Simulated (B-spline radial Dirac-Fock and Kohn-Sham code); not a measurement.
## Cm⁺: non-radiative channels of the 2p3/2 vacancy

System: Cm⁺, [Rn] 5f7 7s1 7p1 (not the ground configuration).

Method: independent-particle radiative and Coulomb Auger rates from relativistic LDA hole-state orbitals, with Dirac-Fock energies. Computed with a B-spline atomic structure program. Kinetic energies are configuration averages from the vacuum level; the two-hole energies are estimated from single-hole states.

```csv
transition,kinetic energy (eV),width (meV),share (%)
L3-M1M3,7680.9,150,3.1
L3-M2M3,8065.8,258,5.4
L3-M2M5,8890.4,89.0,1.8
L3-M3M3,9170.6,280,5.8
L3-M3M4,9783.1,320,6.6
L3-M3M5,10005.5,398,8.3
L3-M4M5,10606.5,853,17.7
L3-M5M5,10825.8,528,11.0
L3-M3N2,12544.3,62.8,1.3
L3-M3N3,12846.6,119,2.5
L3-M3N4,13133.1,74.8,1.6
L3-M3N5,13188.4,91.3,1.9
L3-M5N3,13679.7,71.4,1.5
L3-M4N5,13806.5,140,2.9
L3-M5N4,13966.8,170,3.5
L3-M5N5,14023.1,199,4.1
```

The listed channels hold 79 % of the non-radiative rate. Summed by principal shells, of 4.81 eV in all: LMM 62.5 %, LMN 27.5 %, LMO 5.5 %, LNN 2.8 %, LNO 1.1 %, LMP 0.4 %.
